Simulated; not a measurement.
Tetraethynylporphyrin complexes: gap (eV) at several levels, gas phase, relaxed structures. Core potentials for Ru in the def2 sets, no spin–orbit coupling. HOMO and LUMO are taken over both spins. Singlets are spin-restricted. Names give formal oxidation states. A dash marks a value that wasn't run or was left out as unsound. The structures are stationary points that may keep the symmetry of their start. Remarks come from the PBE and PBE0 runs and from stability tests at other levels; not every state was tested.

```tsv
species	state	geometry	PBE-D4/def2-SVP	r2SCAN-D4/def2-SVP	PBE0-D4/def2-SVP	remarks
Ni tetraethynylporphyrin (C28H12N4Ni)	singlet	PBE-D4/def2-SVP	1.52	1.80	2.86	restricted SCF unstable in HF
Co tetraethynylporphyrin (C28H12CoN4)	doublet	PBE-D4/def2-SVP	0.82	1.81	2.86	–
MnN tetraethynylporphyrin (C28H12MnN5)	singlet	r2SCAN-D4/def2-SVP	1.06	1.63	2.83	restricted SCF unstable in HF
MnCl tetraethynylporphyrin (C28H12ClMnN4)	quintet	PBE-D4/def2-SVP	0.75	–	2.44	–
```

Q: Estimate the rows for RuCO tetraethynylporphyrin (C29H12N4ORu) (singlet, PBE-D4/def2-SVP geometry).

A: 
| species | state | geometry | PBE-D4/def2-SVP | r2SCAN-D4/def2-SVP | PBE0-D4/def2-SVP | remarks |
| --- | --- | --- | --- | --- | --- | --- |
| RuCO tetraethynylporphyrin (C29H12N4ORu) | singlet | PBE-D4/def2-SVP | 1.75 | 1.89 | 2.89 | restricted SCF unstable in HF |

Over the 4 species that have every level, the mean is 1.29 at PBE-D4/def2-SVP, 1.78 at r2SCAN-D4/def2-SVP, 2.86 at PBE0-D4/def2-SVP. Orbital gaps grow with the share of exact exchange and aren't one observable across functionals.

Timing: 43 timed runs behind this (inputs of 45 to 47 atoms) took 6 to 68 s of wall time each (median 18 s), on one NVIDIA H100 GPU, with 2 to 4 threads of AMD EPYC 7R13. For example: PBE-D4/def2-SVP single point (10 runs, 45 to 47 atoms), 6 to 24 s each on one NVIDIA H100 GPU, with 2 to 4 threads; r2SCAN-D4/def2-SVP relaxation (46 atoms), 62 s on one NVIDIA H100 GPU, with 2 threads. The times give a sense of scale, and aren't a controlled comparison. The hosts and some GPUs were shared, and the program was a development build.
